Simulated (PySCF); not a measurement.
Compound: C3H7NOSi.
SMILES with atom numbers: `[CH3:1][O:2][SiH2:3][CH2:4][C:5]#[N:6]` (hydrogens: H7, H8, H9 on C1; H10, H11 on Si3; H12, H13 on C4)

Method: PBE0-D3(BJ)/def2-SVP geometry optimisation, gas phase in PySCF 2.14.0; density fitting, grid level 1; the optimiser is geomeTRIC in internal coordinates, started from a GFN2-xTB structure with every atom displaced at random (about 0.01 Å).

Step 0: E = -14621.3267 eV
```
atom  x, y, z in Å  |  force x, y, z in eV/Å
C1      2.4729   -0.1678    0.0098   -1.416   2.096   0.176
O2      1.1293    0.3145    0.0028    1.598   0.174   0.045
Si3    -0.2510   -0.5533   -0.0131    0.026   0.450   0.489
C4     -1.4933    0.8501   -0.0056   -1.456  -0.466  -0.085
C5     -2.8404    0.2855   -0.0211    2.138   1.093   0.171
N6     -3.8847   -0.1743   -0.0189   -2.117  -0.994  -0.043
H7      3.1234    0.7224    0.0093    0.084  -0.211  -0.010
H8      2.6638   -0.7450    0.8859    0.328  -0.760   1.062
H9      2.6495   -0.7407   -0.8626    0.485  -0.939  -1.301
H10    -0.3600   -1.3945    1.1985   -0.188  -0.167   0.219
H11    -0.3591   -1.3811   -1.1987   -0.197  -0.481  -0.705
H12    -1.4088    1.4724    0.8924    0.272   0.089   0.121
H13    -1.4358    1.4950   -0.8891    0.443   0.115  -0.140
```

**Question.** Estimate the geometry and energy of step 1. (The exact step hangs on the optimiser's Hessian estimate; all steps are aligned on step 0, rigid shifts and turns removed.)

**Answer.** E = -14621.5214 eV, largest force 0.533 eV/Å
```
atom  x, y, z in Å  |  force x, y, z in eV/Å
C1      2.5009   -0.1697    0.0100    0.262  -0.457  -0.085
O2      1.2216    0.3872    0.0186   -0.382   0.077   0.006
Si3    -0.2087   -0.4590   -0.0008   -0.133  -0.218  -0.074
C4     -1.5957    0.8299   -0.0089    0.237   0.147   0.072
C5     -2.9223    0.2551   -0.0042   -0.079  -0.099  -0.028
N6     -3.9749   -0.2306   -0.0053    0.130   0.044   0.010
H7      3.2433    0.6383    0.0169    0.039   0.109   0.006
H8      2.6906   -0.8063    0.9027   -0.072   0.115  -0.189
H9      2.6889   -0.7872   -0.9004   -0.096   0.161   0.271
H10    -0.3772   -1.3121    1.2129    0.094  -0.019   0.006
H11    -0.3384   -1.3004   -1.2326    0.080   0.021   0.060
H12    -1.4607    1.4715    0.8768   -0.039   0.043   0.008
H13    -1.4616    1.4664   -0.8958   -0.041   0.076  -0.062
```

The energy changes by -0.1948 eV. The first-order estimate −F·Δx gives -0.5234 eV and the mean of the old and new forces, exact on a quadratic surface, -0.2018 eV. The step makes an angle of 73° with the force vector and moves no atom by more than 0.147 Å.

The cost below is that of the whole optimisation. On an Arm Neoverse V1 with one thread, shared host with 64 logical CPUs at a one-minute load of 20, this took 26 s wall and 0.51 GiB of memory at its peak.
